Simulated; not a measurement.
Fr3+, 84 electrons, occupied as [Xe] 4f14 5d10 6p6 (not the ground configuration). Calculated with a radial shooting solver on a logarithmic mesh with Libxc functionals: scalar-relativistic Kohn-Sham, PBE, spin-polarised, spherical densities, finite nucleus; Fermi nuclear charge, rms radius 5.6951 fm.

Local quantities along the radius. ELF = 1/(1 + alpha^2) is the electron localisation function; alpha = (tau - tau_W)/tau_unif compares the Pauli kinetic energy density with that of the uniform gas (summed over spins); 4 pi r^2 rho is in e/bohr. tau is taken from the large components.

r (bohr)    ELF    alpha  4 pi r^2 rho
0.001623  0.999  0.02713         31.38
0.001889  0.999  0.02974         37.87
0.002182  0.999  0.03286         44.93
0.00254   0.999  0.03707         53.34
0.002934  0.998  0.04222         62.16
0.003415  0.998  0.04940         72.21
0.003944  0.997  0.05851         82.16
0.004592  0.995  0.07169         92.73
0.005303  0.992  0.08917         102.3
0.006173  0.987   0.1157         111.2
0.00713   0.977   0.1526         117.8
0.0083    0.957   0.2115         122.2
0.009585  0.919   0.2968         123.6
0.01116   0.841   0.4350         122.0
0.01289   0.716   0.6296         118.3
0.015     0.548   0.9075         113.4
0.01733   0.412    1.195         109.8
0.02017   0.340    1.394         109.6
0.0233    0.350    1.363         114.7
0.02712   0.438    1.132         126.0
0.03132   0.566   0.8758         140.8
0.03646   0.683   0.6807         156.6
0.04211   0.739   0.5951         166.4
0.04902   0.726   0.6139         166.9
0.05661   0.637   0.7542         157.8
0.06591   0.478    1.045         143.3
0.07612   0.364    1.322         133.4
0.08861   0.373    1.295         134.5
0.1023    0.502   0.9964         145.8
0.1191    0.654   0.7279         158.0
0.1376    0.710   0.6395         157.2
0.1602    0.638   0.7534         138.2
0.185     0.441    1.126         112.5
0.2153    0.297    1.539         95.17
0.2487    0.376    1.288         96.55
0.2895    0.594   0.8265         107.8
0.3344    0.710   0.6395         110.7
0.3893    0.695   0.6617         95.82
0.4496    0.559   0.8877         71.30
0.5233    0.359    1.336         48.61
0.6044    0.319    1.461         37.33
0.7036    0.492    1.016         33.26
0.8126    0.660   0.7181         30.23
0.946     0.670   0.7017         24.29
1.093     0.537   0.9281         17.28
1.272     0.341    1.390         11.23
1.469     0.270    1.646         7.849
1.71      0.371    1.303         6.027
1.975     0.560   0.8864         4.778
2.299     0.673   0.6975         3.334
2.655     0.650   0.7341         1.971
3.091     0.492    1.017        0.8946
3.57      0.252    1.721        0.3317
4.156     0.067    3.741       0.08683
4.799     0.010    9.784       0.01764
5.587     0.001    35.17      0.002218
6.453     0.000    156.3     0.0002049

On this mesh the ELF has minima near r = 0.020, 0.076, 0.22, 0.60, 1.5 bohr, which separate the shells, and maxima near 0.042 (0.74), 0.14 (0.71), 0.33 (0.71), 0.95 (0.67), 2.3 (0.67).

Self-consistent cycle (total energy in hartree, residual of the potential): 1: -24220.68672, 2e+01; 2: -24240.54330, 1e+01; 3: -24245.15978, 1e+00; 4: -24244.91721, 6e-01; 5: -24244.94457, 5e-02; 6: -24244.95240, 3e-03; 7: -24244.95250, 4e-04; 8: -24244.95250, 6e-04; 9: -24244.95250, 4e-05; 10: -24244.95250, 2e-05; 11: -24244.95250, 1e-06; 12: -24244.95250, 2e-07; 13: -24244.95250, 2e-08; 14: -24244.95250, 6e-09.

Cost: the calculation behind this took 0.39 s on one thread of Arm Neoverse N1. The host was shared with other jobs, which can slow a run.
